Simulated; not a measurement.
A set of 12 reactions (hydrogenolysis), with CCSD(T)/CBS values in kJ/mol:

| reaction | ΔE |
| --- | --- |
| `CC([SiH3])I` + H₂ → `CC[SiH3]` + HI | -48.7 |
| `COC(F)OC` + H₂ → `COCOC` + H–F | -57.1 |
| `N[Si](N)([SiH3])Cl` + H₂ → `N[SiH](N)Cl` + SiH₄ | -26.5 |
| `CC(F)[SiH2][SiH3]` + H₂ → `CC[SiH2][SiH3]` + H–F | -114.7 |
| `B[SiH](N)[SiH2]F` + H₂ → `N[SiH2][SiH2]F` + BH₃ | -30.8 |
| `C[CH]([AlH2])[AlH][SiH3]` + H₂ → `C[CH2][AlH2]` + `[AlH2][SiH3]` | 0.4 |
| `NC(S)[SiH2]Cl` + H₂ → `NC([SiH3])S` + HCl | 77.0 |
| `C[Si](O)(Cl)C#N` + H₂ → `C[SiH](O)Cl` + `C#N` | 26.3 |
| `C[N](C)[In]([NH2])[OH]` + H₂ → `C[N](C)[InH][OH]` + NH₃ | -22.3 |
| `CC(F)([SiH3])Br` + H₂ → `CC(F)[SiH3]` + HBr | -57.5 |
| `COB(O)S` + H₂ → `COBO` + H₂S | 38.3 |
| `CC(=S)[O][GeH3]` + H₂ → `CC=S` + `[OH][GeH3]` | -40.1 |

Program: an electronic-structure code. Geometries: PBE0-D4/def2-TZVP. ΔE: electronic, gas phase. CBS: MP2 limit from def2 TZ/QZ plus the TZ coupled-cluster correction, frozen cores. This one scheme is used for every species. Functionals use def2-TZVPP. B3LYP here is the variant with VWN-RPA as its local correlation; programs differ in this. def2 core potentials past Kr. For Br, Ge, I, In outer-core shells are correlated without core-valence functions, which leaves a few kJ/mol of doubt a bond. Scalar relativity is left out up to krypton. One conformer a species, not always the lowest.

Give the mean, mean absolute and largest difference (level minus CCSD(T)/CBS, kJ/mol) for: r2SCAN-D4, PBE0-D4, B2PLYP, B3LYP, HF/def2-TZVPP, MP2/def2-TZVPP, SCS-MP2/def2-TZVPP, CCSD/def2-TZVPP, CCSD(T)/def2-TZVPP, HF/def2-QZVPP, SCS-MP2/def2-QZVPP, HF/CBS(def2), MP2/CBS(def2), CCSD/CBS(def2). (An estimate is asked.)

Computed: 
```csv
level,mean,mean absolute,largest
r2SCAN-D4,6.6,9.3,19.8
PBE0-D4,1.2,6.0,-11.8
B2PLYP,-4.6,7.1,-14.3
B3LYP,-8.6,12.4,-24.1
HF/def2-TZVPP,-22.9,25.3,-42.4
MP2/def2-TZVPP,2.3,4.5,7.1
SCS-MP2/def2-TZVPP,-2.9,3.6,-11.0
CCSD/def2-TZVPP,-7.9,8.4,-16.7
CCSD(T)/def2-TZVPP,-2.3,3.4,-8.4
HF/def2-QZVPP,-23.2,25.4,-42.3
SCS-MP2/def2-QZVPP,-1.9,2.8,-9.6
HF/CBS(def2),-23.2,25.4,-42.3
MP2/CBS(def2),4.6,6.9,12.2
CCSD/CBS(def2),-5.6,5.6,-8.3
```

The largest T1 diagnostic in the set is 0.016, for `C[N](C)[InH][OH]` (customary mark 0.02).

CCSD(T)/CBS is a level of theory with its own doubt, and the functionals carry their triple-zeta basis error, so these figures describe this set and don't rank the functionals.

Wall-clock times of runs on species here (2 to 15 atoms): PBE0-D4/def2-TZVPP single point (36 runs), 0.05 to 17 s each on 2 to 4 threads, plus one NVIDIA H100 GPU for 3 of the runs; CCSD(T)/def2-QZVPP single point (13 runs), 0.15 to 29 s each on 2 to 4 threads, plus one NVIDIA H100 GPU for 2 of the runs; PBE0-D4/def2-TZVP relaxation (36 runs), 0.15 s to 2.3 min each on 2 to 4 threads, plus one NVIDIA H100 GPU for 5 of the runs; PBE0-D4/def2-TZVP vibrational analysis (27 runs), 0.15 s to 4.2 min each on 2 to 4 threads, plus one NVIDIA H100 GPU for 2 of the runs. They ran on various AMD EPYC, Arm Neoverse and Intel Xeon processors (where recorded). Some hosts and some GPUs were shared, so the times are rough. The program was a development build.
